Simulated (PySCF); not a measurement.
PySCF job for C3H7Si, SMILES C1C[SiH]C1 (connectivity only; charge and spin as stated), charge +1, multiplicity 1, PBE/def2-TZVP. Geometry optimised at r2SCAN-D4/def2-SVP. The geometry has at least one imaginary mode, so it is a saddle point at that level. The multiplicity is an assumed one; no other spin state was optimised. The isomer is the one that the SMILES or the coordinates give; other isomers of the formula were not compared.

```python
import numpy as np
from pyscf import gto, scf, dft, lo
from pyscf.data import radii
from pyscf.prop.polarizability import rks as pol

mol = gto.M(
    atom='''
    C     1.29942384    0.00440372   -0.00000000
    C     0.32168511   -0.00283130    1.23127122
    Si   -1.03863663    0.00075428    0.00000000
    C     0.32168509   -0.00283131   -1.23127122
    H     1.93565278    0.90082844   -0.00000001
    H     1.95121660   -0.88071687   -0.00000001
    H     0.38222177   -0.88974392    1.89004528
    H     0.38131940    0.87350673    1.90380924
    H    -2.52980310    0.00935615    0.00000002
    H     0.38131939    0.87350673   -1.90380925
    H     0.38222176   -0.88974391   -1.89004528
    ''',
    basis='def2-TZVP',
    charge=1,
    spin=0,
    symmetry=True,
    max_memory=1600,
    verbose=4,
)
mf = dft.RKS(mol, xc='pbe').density_fit(auxbasis='def2-universal-jkfit')
mf.grids.level = 3
mf.conv_tol = 1e-10
mf.max_cycle = 100
mf.kernel()
mf.analyze()

# [left out here: the lines that compute and print the populations, bond orders and multipoles]
```

Program output:

```
[...]
MO #99 (A" #37), energy= 1.57238607471243 occ= 0
MO #100 (A" #38), energy= 1.59916255799572 occ= 0
MO #101 (A' #63), energy= 1.61997781704891 occ= 0
MO #102 (A' #64), energy= 1.62159520207234 occ= 0
MO #103 (A" #39), energy= 1.64346155001336 occ= 0
MO #104 (A" #40), energy= 1.72325016904508 occ= 0
MO #105 (A" #41), energy= 1.78300246997233 occ= 0
MO #106 (A' #65), energy= 1.81609619619059 occ= 0
MO #107 (A' #66), energy= 1.84205925570691 occ= 0
MO #108 (A" #42), energy= 1.86707723426313 occ= 0
MO #109 (A' #67), energy= 1.89139542548344 occ= 0
MO #110 (A' #68), energy= 1.90484447896121 occ= 0
MO #111 (A" #43), energy= 1.94449626413549 occ= 0
MO #112 (A' #69), energy= 2.01702593931338 occ= 0
MO #113 (A" #44), energy= 2.07400097551143 occ= 0
MO #114 (A' #70), energy= 2.10411748478796 occ= 0
MO #115 (A" #45), energy= 2.20321292733974 occ= 0
MO #116 (A" #46), energy= 2.22502387085374 occ= 0
MO #117 (A' #71), energy= 2.23591666851448 occ= 0
MO #118 (A' #72), energy= 2.2498596498414 occ= 0
MO #119 (A' #73), energy= 2.27500812253143 occ= 0
MO #120 (A' #74), energy= 2.33638675432389 occ= 0
MO #121 (A" #47), energy= 2.40034157036834 occ= 0
MO #122 (A' #75), energy= 2.40328985387292 occ= 0
MO #123 (A" #48), energy= 2.40755031893202 occ= 0
MO #124 (A' #76), energy= 2.48169903412673 occ= 0
MO #125 (A' #77), energy= 2.48597542687631 occ= 0
MO #126 (A" #49), energy= 2.55794267100076 occ= 0
MO #127 (A' #78), energy= 2.57883535335194 occ= 0
MO #128 (A' #79), energy= 2.62250882157126 occ= 0
MO #129 (A" #50), energy= 2.63449229609539 occ= 0
MO #130 (A" #51), energy= 2.64606410945895 occ= 0
MO #131 (A" #52), energy= 2.70144161897276 occ= 0
MO #132 (A' #80), energy= 2.73530398930077 occ= 0
MO #133 (A' #81), energy= 2.80096151165969 occ= 0
MO #134 (A" #53), energy= 2.82540416937873 occ= 0
MO #135 (A' #82), energy= 2.85120903716345 occ= 0
MO #136 (A' #83), energy= 2.94064754411322 occ= 0
MO #137 (A' #84), energy= 2.94773490448537 occ= 0
MO #138 (A" #54), energy= 2.96927644111179 occ= 0
MO #139 (A' #85), energy= 2.978484977461 occ= 0
MO #140 (A" #55), energy= 3.04764493842503 occ= 0
MO #141 (A" #56), energy= 3.05433344226362 occ= 0
MO #142 (A' #86), energy= 3.06551784603627 occ= 0
MO #143 (A' #87), energy= 3.08073700873211 occ= 0
MO #144 (A' #88), energy= 3.15665139292248 occ= 0
MO #145 (A" #57), energy= 3.18516619874559 occ= 0
MO #146 (A" #58), energy= 3.19244074051369 occ= 0
MO #147 (A' #89), energy= 3.21427597609537 occ= 0
MO #148 (A" #59), energy= 3.34955907166524 occ= 0
MO #149 (A' #90), energy= 3.36680214438163 occ= 0
MO #150 (A" #60), energy= 3.38255096023586 occ= 0
MO #151 (A' #91), energy= 3.46679493588852 occ= 0
MO #152 (A' #92), energy= 3.58998165967679 occ= 0
MO #153 (A" #61), energy= 3.60325872444512 occ= 0
MO #154 (A' #93), energy= 3.63715149484025 occ= 0
MO #155 (A" #62), energy= 3.69451909585032 occ= 0
MO #156 (A" #63), energy= 3.80414066486035 occ= 0
MO #157 (A' #94), energy= 3.80468945625629 occ= 0
MO #158 (A' #95), energy= 3.83991406786002 occ= 0
MO #159 (A" #64), energy= 3.94888357762482 occ= 0
MO #160 (A" #65), energy= 3.97305345561605 occ= 0
MO #161 (A' #96), energy= 3.97961903519795 occ= 0
MO #162 (A' #97), energy= 4.22521135194133 occ= 0
MO #163 (A' #98), energy= 4.28349498053548 occ= 0
MO #164 (A" #66), energy= 4.52999144946745 occ= 0
MO #165 (A' #99), energy= 4.61377077245595 occ= 0
MO #166 (A' #100), energy= 5.74189489896796 occ= 0
MO #167 (A" #67), energy= 6.04720997277177 occ= 0
MO #168 (A' #101), energy= 6.25476972044254 occ= 0
MO #169 (A' #102), energy= 10.8805121912305 occ= 0
MO #170 (A' #103), energy= 21.7382382889048 occ= 0
MO #171 (A" #68), energy= 21.8015480257085 occ= 0
MO #172 (A' #104), energy= 21.9537499676305 occ= 0
 ** Mulliken pop on meta-lowdin orthogonal AOs  **
 ** Mulliken pop  **
pop of  0 C 1s            1.99985
pop of  0 C 2s            1.02577
pop of  0 C 3s            0.00212
pop of  0 C 4s            0.00067
pop of  0 C 5s            0.00002
pop of  0 C 2px           1.02045
pop of  0 C 2py           1.18094
pop of  0 C 2pz           0.95172
pop of  0 C 3px           0.00390
pop of  0 C 3py           0.00161
pop of  0 C 3pz           0.00234
pop of  0 C 4px           0.00031
pop of  0 C 4py           0.00030
pop of  0 C 4pz           0.00031
pop of  0 C 3dxy          0.00060
pop of  0 C 3dyz          0.00011
pop of  0 C 3dz^2         0.00055
pop of  0 C 3dxz          0.00130
pop of  0 C 3dx2-y2       0.00217
pop of  0 C 4dxy          0.00043
pop of  0 C 4dyz          0.00011
pop of  0 C 4dz^2         0.00054
pop of  0 C 4dxz          0.00008
pop of  0 C 4dx2-y2       0.00023
pop of  0 C 4f-3          0.00005
pop of  0 C 4f-2          0.00002
pop of  0 C 4f-1          0.00009
pop of  0 C 4f+0          0.00001
pop of  0 C 4f+1          0.00070
pop of  0 C 4f+2          0.00001
pop of  0 C 4f+3          0.00084
pop of  1 C 1s            1.99985
pop of  1 C 2s            1.07489
pop of  1 C 3s            0.00175
pop of  1 C 4s            0.00192
pop of  1 C 5s            0.00012
pop of  1 C 2px           1.08021
pop of  1 C 2py           1.16023
pop of  1 C 2pz           1.10852
pop of  1 C 3px           0.00205
pop of  1 C 3py           0.00091
pop of  1 C 3pz           0.00305
pop of  1 C 4px           0.00076
pop of  1 C 4py           0.00055
pop of  1 C 4pz           0.00045
pop of  1 C 3dxy          0.00059
pop of  1 C 3dyz          0.00039
pop of  1 C 3dz^2         0.00247
pop of  1 C 3dxz          0.00160
pop of  1 C 3dx2-y2       0.00170
pop of  1 C 4dxy          0.00018
pop of  1 C 4dyz          0.00050
pop of  1 C 4dz^2         0.00028
pop of  1 C 4dxz          0.00026
pop of  1 C 4dx2-y2       0.00026
pop of  1 C 4f-3          0.00003
pop of  1 C 4f-2          0.00006
pop of  1 C 4f-1          0.00017
pop of  1 C 4f+0          0.00011
pop of  1 C 4f+1          0.00015
pop of  1 C 4f+2          0.00167
pop of  1 C 4f+3          0.00003
pop of  2 Si 1s           1.99998
pop of  2 Si 2s           1.99957
pop of  2 Si 3s           1.18620
pop of  2 Si 4s           0.00723
pop of  2 Si 5s           0.00044
pop of  2 Si 2px          1.99980
pop of  2 Si 2py          1.99972
pop of  2 Si 2pz          1.99981
pop of  2 Si 3px          0.83860
pop of  2 Si 3py          0.18174
pop of  2 Si 3pz          0.70899
pop of  2 Si 4px          0.01274
pop of  2 Si 4py          0.00357
pop of  2 Si 4pz          0.01081
pop of  2 Si 5px          0.00032
pop of  2 Si 5py          0.00007
pop of  2 Si 5pz          0.00116
pop of  2 Si 6px          0.00010
pop of  2 Si 6py          0.00001
pop of  2 Si 6pz          0.00015
pop of  2 Si 3dxy         0.00180
pop of  2 Si 3dyz         0.00268
pop of  2 Si 3dz^2        0.00644
pop of  2 Si 3dxz         0.00786
pop of  2 Si 3dx2-y2      0.00547
pop of  2 Si 4dxy         0.00047
pop of  2 Si 4dyz         0.00044
pop of  2 Si 4dz^2        0.00282
pop of  2 Si 4dxz         0.00169
pop of  2 Si 4dx2-y2      0.00228
pop of  2 Si 4f-3         0.00002
pop of  2 Si 4f-2         0.00000
pop of  2 Si 4f-1         0.00012
pop of  2 Si 4f+0         0.00001
pop of  2 Si 4f+1         0.00080
pop of  2 Si 4f+2         0.00001
pop of  2 Si 4f+3         0.00141
pop of  3 C 1s            1.99985
pop of  3 C 2s            1.07489
pop of  3 C 3s            0.00175
pop of  3 C 4s            0.00192
pop of  3 C 5s            0.00012
pop of  3 C 2px           1.08021
pop of  3 C 2py           1.16023
pop of  3 C 2pz           1.10852
pop of  3 C 3px           0.00205
pop of  3 C 3py           0.00091
pop of  3 C 3pz           0.00305
pop of  3 C 4px           0.00076
pop of  3 C 4py           0.00055
pop of  3 C 4pz           0.00045
pop of  3 C 3dxy          0.00059
pop of  3 C 3dyz          0.00039
pop of  3 C 3dz^2         0.00247
pop of  3 C 3dxz          0.00160
pop of  3 C 3dx2-y2       0.00170
pop of  3 C 4dxy          0.00018
pop of  3 C 4dyz          0.00050
pop of  3 C 4dz^2         0.00028
pop of  3 C 4dxz          0.00026
pop of  3 C 4dx2-y2       0.00026
pop of  3 C 4f-3          0.00003
pop of  3 C 4f-2          0.00006
pop of  3 C 4f-1          0.00017
pop of  3 C 4f+0          0.00011
pop of  3 C 4f+1          0.00015
pop of  3 C 4f+2          0.00167
pop of  3 C 4f+3          0.00003
pop of  4 H 1s            0.83418
pop of  4 H 2s            0.00490
pop of  4 H 3s            0.00304
pop of  4 H 2px           0.00036
pop of  4 H 2py           0.00034
pop of  4 H 2pz           0.00009
pop of  5 H 1s            0.83394
pop of  5 H 2s            0.00491
pop of  5 H 3s            0.00305
pop of  5 H 2px           0.00036
pop of  5 H 2py           0.00033
pop of  5 H 2pz           0.00009
pop of  6 H 1s            0.80169
pop of  6 H 2s            0.00494
pop of  6 H 3s            0.00310
pop of  6 H 2px           0.00013
pop of  6 H 2py           0.00034
pop of  6 H 2pz           0.00032
pop of  7 H 1s            0.80184
pop of  7 H 2s            0.00495
pop of  7 H 3s            0.00311
pop of  7 H 2px           0.00013
pop of  7 H 2py           0.00034
pop of  7 H 2pz           0.00033
pop of  8 H 1s            0.98234
pop of  8 H 2s            0.00934
pop of  8 H 3s            0.00093
pop of  8 H 2px           0.00432
pop of  8 H 2py           0.00001
pop of  8 H 2pz           0.00003
pop of  9 H 1s            0.80184
pop of  9 H 2s            0.00495
pop of  9 H 3s            0.00311
pop of  9 H 2px           0.00013
pop of  9 H 2py           0.00034
pop of  9 H 2pz           0.00033
pop of  10 H 1s           0.80169
pop of  10 H 2s           0.00494
pop of  10 H 3s           0.00310
pop of  10 H 2px          0.00013
pop of  10 H 2py          0.00034
pop of  10 H 2pz          0.00032
 [note: PySCF takes these on meta-Lowdin orbitals]
 ** Mulliken atomic charges  **
charge of    0C =     -0.19820
charge of    1C =     -0.44572
charge of    2Si =      1.01465
charge of    3C =     -0.44572
charge of    4H =      0.15709
charge of    5H =      0.15731
charge of    6H =      0.18947
charge of    7H =      0.18931
charge of    8H =      0.00303
charge of    9H =      0.18931
charge of   10H =      0.18947

WARN: System has nonzero charge 1; the dipole moment is origin-dependent.
Location of origin: [0. 0. 0.]

Dipole moment(X, Y, Z, Debye): -1.71482, -0.00386,  0.00000
Mulliken charges [-0.1633 -0.3252  0.5426 -0.3252  0.1756  0.1758  0.205   0.2054  0.099
  0.2054  0.205 ] spin [0. 0. 0. 0. 0. 0. 0. 0. 0. 0. 0.]
lowdin charges [-0.2158 -0.3107  0.7837 -0.3107  0.1592  0.1591  0.1806  0.1801  0.014
  0.1801  0.1806] spin [0. 0. 0. 0. 0. 0. 0. 0. 0. 0. 0.]
meta_lowdin charges [-0.1982 -0.4457  1.0146 -0.4457  0.1571  0.1573  0.1895  0.1893  0.003
  0.1893  0.1895] spin [0. 0. 0. 0. 0. 0. 0. 0. 0. 0. 0.]
IAO charges [-0.2673 -0.5639  1.1635 -0.5639  0.1879  0.1882  0.2198  0.2197 -0.0235
  0.2197  0.2198] spin [0. 0. 0. 0. 0. 0. 0. 0. 0. 0. 0.]
bond order C1-C2: Mayer 0.924, Wiberg (Lowdin) 1.158
bond order C1-Si3: Mayer 0.077, Wiberg (Lowdin) 0.434
bond order C2-Si3: Mayer 1.122, Wiberg (Lowdin) 1.257
bond order C1-C4: Mayer 0.924, Wiberg (Lowdin) 1.158
bond order C2-C4: Mayer 0.010, Wiberg (Lowdin) 0.215
bond order Si3-C4: Mayer 1.122, Wiberg (Lowdin) 1.257
bond order C1-H5: Mayer 0.940, Wiberg (Lowdin) 0.849
bond order C1-H6: Mayer 0.940, Wiberg (Lowdin) 0.849
bond order C2-H7: Mayer 0.895, Wiberg (Lowdin) 0.827
bond order Si3-H7: Mayer 0.044, Wiberg (Lowdin) 0.100
bond order C2-H8: Mayer 0.896, Wiberg (Lowdin) 0.828
bond order Si3-H9: Mayer 0.884, Wiberg (Lowdin) 0.927
bond order C4-H10: Mayer 0.896, Wiberg (Lowdin) 0.828
bond order Si3-H11: Mayer 0.044, Wiberg (Lowdin) 0.100
bond order C4-H11: Mayer 0.895, Wiberg (Lowdin) 0.827
dipole / D [-1.7148 -0.0039  0.    ] traceless quadrupole (Buckingham) / D A [[ 2.5836e+00 -1.5000e-03 -0.0000e+00]
 [-1.5000e-03 -2.4557e+00 -0.0000e+00]
 [-0.0000e+00 -0.0000e+00 -1.2790e-01]]
ESP charges [ 0.2717 -0.5722  0.9034 -0.5722  0.0553  0.0571  0.2187  0.2196 -0.0198
  0.2196  0.2187]
Isotropic polarizability 53.6892934028
Polarizability anisotropy 20.0537777386
```

Self-consistency was reached.
